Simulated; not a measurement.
Cl₃Ge, doublet, at a GFN2-xTB geometry; SVWN5/3-21G.

A correct input:

Input for the program:
Input:
```yaml
crystal:
  periodic: [false, false, false]
  atoms:
    - {symbol: Cl, position_ang: [-1.47561963, -1.37868741, -0.28744895]}
    - {symbol: Ge, position_ang: [0.00218824, 0.01532854, 0.53081660]}
    - {symbol: Cl, position_ang: [-0.45053478, 1.95127180, -0.38783493]}
    - {symbol: Cl, position_ang: [1.92203537, -0.60143812, -0.32390030]}
basis:
  gaussian:
    orbitals: 3-21G.json
hamiltonian:
  xc: {name: SVWN5}
magnetization: {spin_polarized: true, initial_magnetization: 1}
```
The basis file holds 3-21G in the JSON format of the Basis Set Exchange.

It converges to -3433.43375 Eh.

Edit:
```diff
   atoms:
-    - {symbol: Cl, position_ang: [-1.47561963, -1.37868741, -0.28744895]}
+    - {symbol: Cl, position_ang: [-0.44115412, -0.40287624, 0.28533694]}
```

Q: What happens when this is run?

A: Two atoms were placed far too close. The run ends without an error, but with the wrong result: -3415.91283 Eh against -3433.43375 Eh for the correct input (17.52 Eh).

Edit:
```diff
   atoms:
-    - {symbol: Cl, position_ang: [-1.47561963, -1.37868741, -0.28744895]}
+    - {symbol: Cl, position: [-1.47561963, -1.37868741, -0.28744895]}
```

Q: Predict the outcome of the edited job.

A: position was typed without its unit. The program stops before any SCF cycle: `Error: invalid value for 'crystal.atoms': an atom of a molecule in open space has symbol and position_ang alone`.

Edit:
```diff
 magnetization: {spin_polarized: true, initial_magnetization: 1}
+kpoints:
+  mp_grid: {grid: [1, 1, 1]}
```

Q: What does the program do after this edit?

A: A plane-wave key was typed in a Gaussian-basis run. The program stops before any SCF cycle: `Error: invalid value for 'basis.gaussian': such a run doesn't read kpoints; remove what it names`.

Edit:
```diff
 magnetization: {spin_polarized: true, initial_magnetization: 1}
+total_charge: 0.5
```

Q: What happens when this is run?

A: The charge isn't a whole number. The program stops before any SCF cycle: `Error: invalid value for 'total_charge': a molecule in open space takes a whole number`.
